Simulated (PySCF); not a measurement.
CH7AlOP2, SMILES C[O][Al]([PH2])[PH2]. Heavy atoms are numbered as in [Al:1]([O:2][CH3:3])([PH2:7])[PH2:10]. Hydrogens are named by the atom that carries them.

The structure is a stationary point at PBE0-D3(BJ)/def2-SVP. The values are those of a single conformer.

The numbers are results of PBE/def2-TZVP (PySCF), not measurements.

ESP charges are fitted to the potential on shells at 1.4 to 2.0 van der Waals radii. Atomic charges (e), one atom of each kind:

```tsv
atom	Mulliken	IAO	Löwdin	ESP fit	meta-Löwdin
Al1	0.36	0.78	-0.33	0.56	0.72
O2	-0.26	-0.61	0.10	-0.29	-0.58
C3 (CH3)	-0.21	-0.20	-0.39	-0.31	-0.12
H on C3	0.10	0.12	0.10	0.13	0.09
P7 (PH2)	-0.28	-0.20	0.07	-0.27	-0.24
H on P7	0.09	0.02	0.05	0.05	0.04
```
